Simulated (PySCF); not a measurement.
# Orbital levels and atomic charges: C24H42

System: C24H42 (nanocrystal C).

Cartesian coordinates (Å):
```
  1 C    -2.4145   -0.4749   -1.2737
  2 C    -6.1998   -0.4404   -1.3365
  3 C    -0.5080   -0.4111    0.4116
  4 C    -1.4213   -1.2924   -0.4523
  5 C    -4.3573   -0.4154    0.4134
  6 C    -5.2742   -1.2813   -0.4621
  7 C    -2.4151    1.2736    0.4734
  8 C    -1.4222    0.4532    1.2916
  9 C    -3.3253    0.3976   -0.3987
 10 C    -6.1984    1.3358    0.4406
 11 C    -5.2734    0.4597    1.2804
 12 C    -7.0646    0.4758   -0.4753
 13 C     5.2745   -0.4616   -1.2796
 14 C     1.4225   -0.4513   -1.2932
 15 C     7.0639   -0.4771    0.4779
 16 C     6.1986   -1.3374   -0.4386
 17 C     3.3247   -0.3969    0.3985
 18 C     2.4152   -1.2725   -0.4748
 19 C     5.2744    1.2807    0.4616
 20 C     6.1986    0.4400    1.3377
 21 C     4.3578    0.4145   -0.4140
 22 C     1.4215    1.2941    0.4509
 23 C     2.4141    0.4768    1.2728
 24 C     0.5081    0.4123   -0.4124
 25 H    -3.0059   -1.1457   -1.8977
 26 H    -1.8625    0.1794   -1.9525
 27 H    -6.8383   -1.1000   -1.9294
 28 H    -5.6117    0.1574   -2.0346
 29 H     0.0564   -1.0741    1.0753
 30 H    -0.8327   -1.9250   -1.1179
 31 H    -1.9731   -1.9639    0.2094
 32 H    -3.8116   -1.0869    1.0841
 33 H    -4.6921   -1.9655   -1.0797
 34 H    -5.8903   -1.8957    0.2006
 35 H    -1.8636    1.9520   -0.1816
 36 H    -3.0074    1.8976    1.1433
 37 H    -1.9743   -0.2083    1.9629
 38 H    -0.8335    1.1191    1.9237
 39 H    -3.8779    1.0648   -1.0668
 40 H    -5.6106    2.0342   -0.1569
 41 H    -6.8363    1.9286    1.1007
 42 H    -5.8898   -0.2027    1.8946
 43 H    -4.6911    1.0763    1.9652
 44 H    -7.7357   -0.1344    0.1351
 45 H    -7.6825    1.1131   -1.1124
 46 H     4.6921   -1.0785   -1.9642
 47 H     5.8916    0.2008   -1.8934
 48 H     0.8340   -1.1173   -1.9254
 49 H     1.9743    0.2106   -1.9649
 50 H     7.6807   -1.1144    1.1158
 51 H     7.7360    0.1327   -0.1319
 52 H     6.8364   -1.9304   -1.0981
 53 H     5.6097   -2.0351    0.1589
 54 H     3.8774   -1.0649    1.0661
 55 H     3.0074   -1.8974   -1.1444
 56 H     1.8622   -1.9506    0.1794
 57 H     5.8912    1.8945   -0.2009
 58 H     4.6920    1.9655    1.0785
 59 H     5.6091   -0.1569    2.0355
 60 H     6.8372    1.0993    1.9308
 61 H     3.8130    1.0857   -1.0856
 62 H     1.9739    1.9654   -0.2104
 63 H     0.8336    1.9262    1.1173
 64 H     1.8623   -0.1783    1.9506
 65 H     3.0076    1.1454    1.8973
 66 H    -0.0567    1.0754   -1.0754
```

Method: PBE0/def2-SVP, gas phase, PySCF, fitting set def2-universal-JFIT up to Ne and JKFIT beyond, grid level 1.

Question: Give the orbital energies near the gap.

Answer: 
```csv
orbital,eV
HOMO-4,-8.21
HOMO-3,-7.99
HOMO-2,-7.87
HOMO-1,-7.57
HOMO,-7.56
LUMO,1.39
LUMO+1,1.52
LUMO+2,1.76
LUMO+3,1.88
```

Question: Give the partial charges of the non-hydrogen atoms.

Answer: 
```tsv
atom	Mulliken	IAO	Hirshfeld
C1	0.02	-0.25	-0.07
C2	-0.05	-0.25	-0.07
C3	-0.14	-0.10	-0.02
C4	0.02	-0.25	-0.07
C5	-0.15	-0.10	-0.02
C6	0.01	-0.25	-0.07
C7	0.02	-0.25	-0.07
C8	0.02	-0.25	-0.07
C9	-0.14	-0.10	-0.02
C10	-0.05	-0.25	-0.07
C11	0.01	-0.25	-0.07
C12	-0.04	-0.25	-0.07
C13	0.01	-0.25	-0.07
C14	0.02	-0.25	-0.07
C15	-0.04	-0.25	-0.07
C16	-0.05	-0.25	-0.07
C17	-0.14	-0.10	-0.02
C18	0.02	-0.25	-0.07
C19	0.01	-0.25	-0.07
C20	-0.05	-0.25	-0.07
C21	-0.15	-0.10	-0.02
C22	0.02	-0.25	-0.07
C23	0.02	-0.25	-0.07
C24	-0.14	-0.10	-0.02
```

The PySCF run behind this (66 atoms in its input) took 1.7 min of wall time on 2 threads of Intel Xeon 6975P-C, with a peak memory of 1.7 GiB. The host was shared with other jobs, which can slow a run.
